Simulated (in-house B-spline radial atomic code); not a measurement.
Results of a calculation; reference values are marked as such.
# C6 from the polarisability at imaginary frequency: Rf⁴⁺

CAM-B3LYP linear response of the closed shell [Rn] 5f14, from a B-spline radial code for spherical atoms; scalar-relativistic (spin-free one-electron X2C), finite nucleus, no spin-orbit coupling; shells from n = 4 respond.

The dispersion coefficient of two like species is C6 = (3/π) ∫ α(iu)² du from 0 to ∞.

```
u (hartree)  α(iu) (bohr³)
          0          4.484
      0.335          4.274
      0.783          3.624
       1.34          2.805
       2.24          1.884
       3.35          1.249
       5.03          0.763
       7.83         0.4117
       11.2         0.2379
       16.8         0.1239
         28        0.05391
       55.9         0.0174
```

Fit one oscillator, α(iu) = α(0)/(1 + u²/ω²), through u = 3.35 and estimate C6.

From α(0)/α(iu) − 1 = 4.484/1.249 − 1 = 2.5901, ω = u/√2.5901 = 2.0816 hartree (56.6 eV). London's formula gives C6 = (3/4) α(0)² ω = 0.75 × 4.484² × 2.0816 = 31.39 hartree·bohr⁶, and the oscillator holds f = α(0) ω² = 19.43 electrons, of a sum of oscillator strengths of 81.2.

How does that compare with the full integral?

The program's quadrature over all excitations gives C6 = 28.62, so the single oscillator is off by +9.7 %. At the last point the fit gives α = 0.00621 against 0.0174: higher excitations, and deeper shells where there are any, keep the true curve higher at large u.

Run time: the calculation behind this took 17 s (wall time) on one thread of Arm Neoverse N1. The host was shared with other jobs.
